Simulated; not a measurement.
Values are calculated unless marked as measured or tabulated.
All-electron atom: Po II in [Xe] 4f14 5d10 6s1 6p3 5f1 (not the ground configuration). Level of theory: scalar-relativistic Kohn-Sham, PBEsol, spin-unpolarised, spherical densities, point nucleus (a radial shooting solver on a logarithmic mesh with Libxc functionals).

Normalised radial functions P(r) = r R(r), r in bohr:

r,5d
0.0009912,0.0000
0.001387,0.0000
0.001957,0.0001
0.002738,0.0002
0.003831,0.0005
0.005361,0.0012
0.007502,0.0029
0.01058,0.0070
0.01481,0.0162
0.02072,0.0362
0.029,0.0761
0.04058,0.1471
0.05724,0.2532
0.08009,0.3542
0.1121,0.3548
0.1568,0.1359
0.2195,-0.2738
0.3096,-0.5467
0.4332,-0.2772
0.6062,0.4276
0.8483,0.9852
1.187,0.9826
1.661,0.5966
2.343,0.2216
3.279,0.0481
4.588,0.0050
6.42,0.0002
8.984,0.0000
12.67,0.0000
17.73,0.0000
24.81,0.0000

5d: eigenvalue -48.668 eV, 2 radial nodes at r = 0.177, 0.500 bohr, <r> = 1.16 bohr, 90 % of the charge inside 1.73 bohr.

Timing: the run behind this took 0.2 s of wall time on one thread of Intel Xeon Platinum 8375C. The host was shared with other jobs, which can slow a run.
